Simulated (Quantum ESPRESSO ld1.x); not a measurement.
Values are calculated unless marked as measured or tabulated.
All-electron atom: Fr2+ in [Xe] 4f14 5d(3/2: 4, 5/2: 6) 6s2 6p5. Code: ld1.x of Quantum ESPRESSO 7.5. Model: Dirac Kohn-Sham, LDA (Slater exchange, Perdew-Zunger correlation), spin-unpolarised, spherical densities, point nucleus; open shells fill j = l - 1/2 first.

Unscreened Slater integrals over Kohn-Sham orbitals (eV). Large and small components are both included.

| integral | value |
|---|---|
| F0(6p3/2,6p3/2) | 11.021 |
| F2(6p3/2,6p3/2) | 6.0297 |
| F0(6p3/2,6p1/2) | 11.614 |
| G2(6p3/2,6p1/2) | 6.0862 |
| F0(6p3/2,6s1/2) | 12.199 |
| G1(6p3/2,6s1/2) | 7.2588 |
| F0(6p3/2,5d5/2) | 13.515 |
| F2(6p3/2,5d5/2) | 4.3329 |
| G1(6p3/2,5d5/2) | 1.3685 |
| G3(6p3/2,5d5/2) | 1.2673 |
| F0(6p3/2,5d3/2) | 13.571 |
| F2(6p3/2,5d3/2) | 4.2023 |
| G1(6p3/2,5d3/2) | 1.2258 |
| G3(6p3/2,5d3/2) | 1.1666 |
| F0(6p1/2,6p1/2) | 12.362 |
| F0(6p1/2,6s1/2) | 13.123 |
| G1(6p1/2,6s1/2) | 8.9137 |
| F0(6p1/2,5d5/2) | 14.921 |
| G3(6p1/2,5d5/2) | 1.9345 |
| F0(6p1/2,5d3/2) | 14.995 |
| G1(6p1/2,5d3/2) | 2.0360 |
| F0(6s1/2,6s1/2) | 14.093 |
| F0(6s1/2,5d5/2) | 16.579 |
| G2(6s1/2,5d5/2) | 3.2356 |
| F0(6s1/2,5d3/2) | 16.682 |
| G2(6s1/2,5d3/2) | 2.9357 |
| F0(5d5/2,5d5/2) | 23.369 |
| F2(5d5/2,5d5/2) | 12.343 |
| F4(5d5/2,5d5/2) | 8.3434 |
| F0(5d5/2,5d3/2) | 23.733 |
| F2(5d5/2,5d3/2) | 12.521 |
| G2(5d5/2,5d3/2) | 12.493 |
| G4(5d5/2,5d3/2) | 8.4490 |
| F0(5d3/2,5d3/2) | 24.120 |
| F2(5d3/2,5d3/2) | 12.736 |

The calculation behind this took 0.84 s of wall time on one thread (processor not recorded).
